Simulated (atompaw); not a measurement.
# Logarithmic derivatives: Mo (Z = 42), PAW (atompaw)

- Element: molybdenum (Mo)
- Generator: atompaw 4.2.0.5
- Type: PAW
- Functional: PBE
- Relativity: scalar-relativistic
- Frozen core: [Kr]
- Valence charge: 6
- Reference configuration: 4d5 5s1 5p0
- Partial waves: 5s (bound): rc 2.90 bohr; 5s channel at 0.95 Ry: rc 2.90 bohr; 5p (bound, empty): rc 3.00 bohr; 5p channel at 3.83 Ry: rc 3.00 bohr; 4d (bound): rc 3.00 bohr; 4d channel at 1.9 Ry: rc 0.50 bohr
- Local potential: troulliermartins scheme with l = 3 at 0 Ry, radius 2.10 bohr
- Core correction: smooth core density matched at 2.80 bohr
- Augmentation charge: besselshape compensation charge, radius 2.25 bohr; PAW radius 3.00 bohr; waves and projectors: custom rrkj gramschmidtortho

The phase is arctan(r·u′/u) with u = r·R(r), unwrapped; energies in Ry, scanned from -2 to 5 Ry. A pole is an energy at which the radial function vanishes at the test radius. The pseudo phase is shifted by a multiple of π to meet the all-electron one at the reference energy, and phase errors are pseudo minus all-electron; the curves can meet again beyond the range given. Levels narrower than the energy grid can be missing from the lists of poles. n/a: not evaluated, since a narrow level or a reset projector energy made the automatic matching unsafe.

```
channel  radius (bohr)  reference energy (Ry)  poles, all-electron      poles, pseudo  unbroken range about the reference energy with phases within 0.05 rad  phase error 1 Ry above the reference energy (rad)
      s           3.01                  -0.30                 1.41               1.41                                                              below 3.4                                             -0.000
      p           3.01                  -0.08                 2.40               2.39                                                                    n/a                                                n/a
      d           3.01                  -0.28           0.01, 4.29  -0.78, 0.02, 4.56                                                             above -0.4                                             +0.013
```

Note: ghost states, extra bound levels that the all-electron valence spectrum of the same l lacks: s at -114.9 eV, d at -10.9 eV. A true bound ghost makes a file unfit for plane-wave use.

Phases in the s channel:

| E (Ry) | all-electron | pseudo |
| --- | --- | --- |
| -2.00 | 1.277 | 1.277 |
| -1.52 | 1.206 | 1.205 |
| -1.04 | 1.058 | 1.057 |
| -0.56 | 0.601 | 0.601 |
| -0.08 | -0.718 | -0.718 |
| 0.40 | -1.296 | -1.296 |
| 0.88 | -1.474 | -1.474 |
| 1.36 | -1.563 | -1.563 |
| 1.84 | -1.625 | -1.626 |
| 2.32 | -1.681 | -1.683 |
| 2.80 | -1.744 | -1.751 |
| 3.28 | -1.836 | -1.863 |
| 3.76 | -2.021 | -2.167 |
| 4.24 | -2.611 | -3.596 |
| 4.72 | -3.894 | -4.401 |

Time and hardware: the atompaw run behind this took 5.5 s of wall time on one thread (processor not recorded).
